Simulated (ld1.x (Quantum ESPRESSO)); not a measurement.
# Scattering properties, PAW potential for Os (Z = 76)

Os (Z = 76), PAW, made with ld1.x (Quantum ESPRESSO) 7.5 (PBE, scalar-relativistic). Core [Kr] 4d10 4f14, reference 5s2 5p6 5d6 6s0 6p0 (charge +2). Waves: 5s (bound): rcut 1.55, rcutus 1.65 bohr; 6s (bound, empty): rcut 1.55, rcutus 1.65 bohr; 5p (bound): rcut 1.75, rcutus 2.20 bohr; 6p (bound, empty): rcut 1.75, rcutus 2.20 bohr; 5d (bound): rcut 1.95, rcutus 2.55 bohr; 5d channel at -1.3 Ry: rcut 1.95, rcutus 2.55 bohr. Local part: all-electron potential smoothed inside 2.10 bohr (lloc = -1). Core correction: Bessel-smoothed model core inside 1.50 bohr. Augmentation charge: BESSEL, radius 1.65 bohr.

The phase is arctan(r·u′/u) with u = r·R(r), unwrapped; energies in Ry, scanned from -10 to 5 Ry. A pole is an energy at which the radial function vanishes at the test radius. The pseudo phase is shifted by a multiple of π to meet the all-electron one at the reference energy, and phase errors are pseudo minus all-electron; the curves can meet again beyond the range given. Levels narrower than the energy grid can be missing from the lists of poles. n/a: not evaluated, since a narrow level or a reset projector energy made the automatic matching unsafe.

```
channel  radius (bohr)  reference energy (Ry)  poles, all-electron  poles, pseudo  unbroken range about the reference energy with phases within 0.05 rad  phase error 1 Ry above the reference energy (rad)
      s           2.75                  -1.53                 0.16           0.14                                                                    n/a                                                n/a
      p           2.75                  -1.01          -4.96, 1.72    -4.96, 1.93                                                              below 3.4                                             +0.007
      d           2.75                  -1.68          -1.35, 4.39    -1.35, 4.23                                                        the whole range                                             -0.000
```

Phases in the d channel:

```json
{"E (Ry)": "-10.00", "all-electron": "1.448", "pseudo": "1.448"}
{"E (Ry)": "-9.52", "all-electron": "1.445", "pseudo": "1.445"}
{"E (Ry)": "-9.04", "all-electron": "1.441", "pseudo": "1.441"}
{"E (Ry)": "-8.56", "all-electron": "1.437", "pseudo": "1.437"}
{"E (Ry)": "-8.08", "all-electron": "1.432", "pseudo": "1.432"}
{"E (Ry)": "-7.60", "all-electron": "1.427", "pseudo": "1.427"}
{"E (Ry)": "-7.12", "all-electron": "1.421", "pseudo": "1.421"}
{"E (Ry)": "-6.64", "all-electron": "1.415", "pseudo": "1.415"}
{"E (Ry)": "-6.16", "all-electron": "1.407", "pseudo": "1.407"}
{"E (Ry)": "-5.68", "all-electron": "1.398", "pseudo": "1.398"}
{"E (Ry)": "-5.20", "all-electron": "1.387", "pseudo": "1.387"}
{"E (Ry)": "-4.72", "all-electron": "1.374", "pseudo": "1.374"}
{"E (Ry)": "-4.24", "all-electron": "1.357", "pseudo": "1.357"}
{"E (Ry)": "-3.76", "all-electron": "1.335", "pseudo": "1.335"}
{"E (Ry)": "-3.28", "all-electron": "1.301", "pseudo": "1.301"}
{"E (Ry)": "-2.80", "all-electron": "1.243", "pseudo": "1.242"}
{"E (Ry)": "-2.32", "all-electron": "1.090", "pseudo": "1.090"}
{"E (Ry)": "-1.84", "all-electron": "-0.345", "pseudo": "-0.345"}
{"E (Ry)": "-1.36", "all-electron": "-1.568", "pseudo": "-1.568"}
{"E (Ry)": "-0.88", "all-electron": "-1.731", "pseudo": "-1.732"}
{"E (Ry)": "-0.40", "all-electron": "-1.835", "pseudo": "-1.835"}
{"E (Ry)": "0.08", "all-electron": "-1.962", "pseudo": "-1.963"}
{"E (Ry)": "0.56", "all-electron": "-2.202", "pseudo": "-2.206"}
{"E (Ry)": "1.04", "all-electron": "-2.854", "pseudo": "-2.875"}
{"E (Ry)": "1.52", "all-electron": "-3.885", "pseudo": "-3.909"}
{"E (Ry)": "2.00", "all-electron": "-4.321", "pseudo": "-4.334"}
{"E (Ry)": "2.48", "all-electron": "-4.492", "pseudo": "-4.502"}
{"E (Ry)": "2.96", "all-electron": "-4.581", "pseudo": "-4.590"}
{"E (Ry)": "3.44", "all-electron": "-4.638", "pseudo": "-4.647"}
{"E (Ry)": "3.92", "all-electron": "-4.679", "pseudo": "-4.689"}
{"E (Ry)": "4.40", "all-electron": "-4.713", "pseudo": "-4.724"}
{"E (Ry)": "4.88", "all-electron": "-4.742", "pseudo": "-4.757"}
```

The calculation behind this needed 3.4 s of wall time on one thread (processor not recorded).
